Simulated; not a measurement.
A set of 12 reactions (ligand exchange), with CCSD(T)/CBS values in kJ/mol:

```tsv
reaction	ΔE
`C#[C][In]([Cl])[Cl]` + `N=C=O` → `O=C=[N][In]([Cl])[Cl]` + `C#C`	-29.8
`[AlH2][BH][Al]([Cl])[Br]` + HCl → `[Cl][Al]([Cl])[Br]` + `[BH2][AlH2]`	-147.9
`N=C=N[SiH2][GaH2]` + NH₃ → `N[SiH2][GaH2]` + `N=C=N`	34.8
`[SiH3]B(Cl)Cl` + HCl → `ClB(Cl)Cl` + SiH₄	-88.3
`[OH][Y]([OH])[F]` + HCl → `[OH][Y]([OH])[Cl]` + H–F	-12.1
`CC[SiH2]F` + `N[SiH2]S` → `N[SiH2]S[SiH2]F` + `CC`	-78.7
`O[SiH](O)[SiH2][SiH3]` + `O[SiH2]S` → `[SiH3][SiH2]O[SiH2]S` + `O[SiH2]O`	-99.5
`C#C[O][SbH2]` + `CC(=N)O` → `C/C(O)=[N]\[SbH2]` + `C#CO`	36.4
`[BH2][AlH][O][SiH3]` + `NN` → `NN[SiH3]` + `[BH2][AlH][OH]`	68.2
`O[SiH](O)[SiH2][SiH3]` + CH₃SH → `CS[SiH2][SiH3]` + `O[SiH2]O`	-60.4
`F[SiH2]OC[SiH3]` + HCl → `[SiH3]CO[SiH2]Cl` + H–F	40.8
`[CH3][GeH2][Cl]` + H₂Se → `[CH3][GeH2][SeH]` + HCl	16.1
```

Gas-phase electronic energies from the program, PBE0-D4/def2-TZVP geometries. CCSD(T)/CBS is the MP2 limit (def2-TZVPP, def2-QZVPP) plus CCSD(T) − MP2 in def2-TZVPP, frozen cores. This one scheme is used for every species. Functionals use def2-TZVPP. B3LYP here is the variant with VWN-RPA as its local correlation; programs differ in this. Elements past krypton have def2 core potentials. For Br, Ga, Ge, In, Sb, Se, Y outer-core shells are correlated without core-valence functions, which leaves a few kJ/mol of doubt a bond. Scalar relativity is left out up to krypton. One conformer a species, not always the lowest.

Q: Give the mean, mean absolute and largest difference (level minus CCSD(T)/CBS, kJ/mol) for: PBE-D4, r2SCAN-D4, B3LYP-D4, ωB97X-V, ωB97M-V, B2PLYP, PBE, PBE0, B3LYP, HF/def2-TZVPP, CCSD/def2-TZVPP, HF/def2-QZVPP, MP2/def2-QZVPP, HF/CBS(def2). (An estimate is asked.)

A: The calculation gave: 
| level | mean | mean absolute | largest |
| --- | --- | --- | --- |
| PBE-D4 | 4.7 | 8.8 | 27.0 |
| r2SCAN-D4 | 1.9 | 4.2 | 8.7 |
| B3LYP-D4 | 2.2 | 3.2 | 8.9 |
| ωB97X-V | 2.2 | 3.8 | 7.9 |
| ωB97M-V | 0.4 | 3.4 | -7.4 |
| B2PLYP | 1.4 | 3.7 | -7.6 |
| PBE | 5.7 | 8.8 | 29.4 |
| PBE0 | 3.3 | 5.4 | 20.3 |
| B3LYP | 4.0 | 5.2 | 11.7 |
| HF/def2-TZVPP | -0.6 | 12.4 | -24.5 |
| CCSD/def2-TZVPP | 1.5 | 2.9 | 6.9 |
| HF/def2-QZVPP | -0.2 | 12.9 | -27.1 |
| MP2/def2-QZVPP | -3.5 | 4.7 | -10.2 |
| HF/CBS(def2) | -0.1 | 13.0 | -27.4 |

The largest T1 diagnostic in the set is 0.018, for `N=C=O` (customary mark 0.02).

CCSD(T)/CBS is a level of theory with its own doubt, and the functionals carry their triple-zeta basis error, so these figures describe this set and don't rank the functionals.

Wall times of runs on species here (2 to 13 atoms): PBE-D4/def2-TZVPP single point (41 runs), 0.2 to 4.2 s each on 2 to 4 threads; B3LYP-D4/def2-TZVPP single point (41 runs), 0.25 to 9.5 s each on 2 to 4 threads; B97M-V/def2-TZVPP single point (35 runs), 0.45 to 33 s each on 2 to 4 threads; MP2/def2-QZVPP single point (26 runs), 4.9 to 39 s each on 2 to 4 threads, plus one NVIDIA H100 GPU for one of the runs; CCSD(T)/def2-QZVPP single point (15 runs), 0.75 s to 4.8 min each on 2 to 4 threads, plus one NVIDIA H100 GPU for one of the runs; PBE0-D4/def2-TZVP vibrational analysis (35 runs), 1.2 s to 7.9 min each on 2 to 4 threads, plus one NVIDIA H100 GPU for 2 of the runs. They ran on various AMD EPYC, Arm Neoverse and Intel Xeon processors (where recorded). Some hosts and some GPUs were shared, and the program was a development build.
